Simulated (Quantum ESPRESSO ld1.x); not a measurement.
The californium ion Cf33+, configuration [Kr] 4d10 4f14 5s2 5p3.

Calculated with ld1.x of Quantum ESPRESSO 7.5: scalar-relativistic Kohn-Sham, revPBE, spin-unpolarised, spherical densities, point nucleus.

Energy parts (eV):
part                      energy
total                  -883008.9
kinetic                1075369.1
electron-nucleus      -2200662.1
Hartree                 255619.7
exchange-correlation    -13335.6

Orbitals (lengths in bohr, moments of r in powers of bohr; <r^-3> diverges for s and p1/2; r(max) is where P^2 peaks; r(90%) holds 90 % of the orbital's charge):
orbital,occ.,eigenvalue (eV),<r^4>,<r^-3>,r(max),r(90%)
1s,2,-136869,1.378e-07,-,0.007183,0.0231
2s,2,-27054.1,0.00001825,-,0.04360,0.0813
2p,6,-22088.3,0.00001792,62570,0.03806,0.0809
3s,2,-7702.82,0.0006395,-,0.1239,0.197
3p,6,-6344.67,0.0008055,15620,0.1285,0.209
3d,10,-5293.77,0.0006254,1631,0.1053,0.197
4s,2,-2735.76,0.01215,-,0.2742,0.409
4p,6,-2289.04,0.01719,4341,0.2960,0.447
4d,10,-1885.45,0.02044,423.0,0.2975,0.469
4f,14,-1476.09,0.01939,99.03,0.2533,0.466
5s,2,-1290.92,0.1519,-,0.5418,0.764
5p,3,-1127.03,0.2170,1419,0.5931,0.836

The highest occupied level is 5p at -1127.0 eV. For comparison, the ionisation energy in NIST's Atomic Spectra Database is 1120 eV (theoretical). In exact Kohn-Sham theory the highest level is minus the ionisation energy, but local and semilocal functionals leave it too shallow, through self-interaction and a potential that decays too fast; potentials with the right tail come closer.

Beside tabulated values, note that spin-unpolarised runs miss the spin-polarisation part of the exchange energy of open shells, and scalar-relativistic runs lack spin-orbit coupling.

Run time: the calculation behind this took 0.76 s (wall time) on one thread of Intel Xeon at 2.6 GHz. The host was shared with other jobs, which can slow a run.
